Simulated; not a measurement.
Gas-phase electronic energies from the program, PBE0-D4/def2-TZVP geometries. CCSD(T)/CBS adds triple-zeta CCSD(T) − MP2 to the extrapolated MP2 energy (def2 sets, frozen cores). This one scheme is used for every species. Functionals use def2-TZVPP. Each species was taken in one conformer, which may not be the lowest.

Reaction (ligand exchange at the Si–C bond): `[SiH3]C#CS` + `C[SiH](O)O` → `C[SiH](O)O[SiH3]` + `C#CS`

Is it downhill or uphill in electronic energy at CCSD(T)/CBS, and by how much? (Estimate.)

Computed: Downhill: ΔE = -63.3 kJ/mol.

What do these levels give: PBE0-D4, ωB97M-V, B2PLYP, PBE0, HF/def2-TZVPP, SCS-MP2/def2-TZVPP, CCSD/def2-TZVPP, CCSD(T)/def2-TZVPP, HF/def2-QZVPP, MP2/def2-QZVPP, HF/CBS(def2), MP2/CBS(def2)? (Estimate.)

Computed: PBE0-D4 -54.1, ωB97M-V -63.5, B2PLYP -61.4, PBE0 -51.6, HF/def2-TZVPP -78.7, SCS-MP2/def2-TZVPP -64.1, CCSD/def2-TZVPP -65.6, CCSD(T)/def2-TZVPP -62.1, HF/def2-QZVPP -80.9, MP2/def2-QZVPP -61.6, HF/CBS(def2) -81.2, MP2/CBS(def2) -61.4 kJ/mol.

Largest T1 diagnostic among the species: 0.013.

In def2-TZVPP, CCSD(T) changes the Hartree–Fock value by +16.6 kJ/mol (the triples alone add +3.5 kJ/mol) and MP2 changes it by +18.6 kJ/mol. From PBE to PBE0 (25 % exact exchange), in def2-TZVPP and without D4, ΔE moves by −7.0 kJ/mol. The D4 term adds −4.2 kJ/mol with B3LYP and −2.5 kJ/mol with PBE0; it sums over pairs of atoms, weighted by their polarisabilities, and B3LYP, whose exchange is more repulsive, gets the larger term.

B3LYP here is the variant with VWN-RPA as its local correlation; programs differ in this.

Wall times of runs on species here (5 to 13 atoms): PBE0-D4/def2-TZVPP single point (4 runs), 1.4 to 2.9 s each on 2 to 4 threads, plus one NVIDIA H100 GPU for one of the runs; CCSD(T)/def2-QZVPP single point, 2.2 min on 2 threads. The processor was AMD EPYC 7R13 (where recorded). Some hosts and some GPUs were shared with other jobs. The program was a development build.
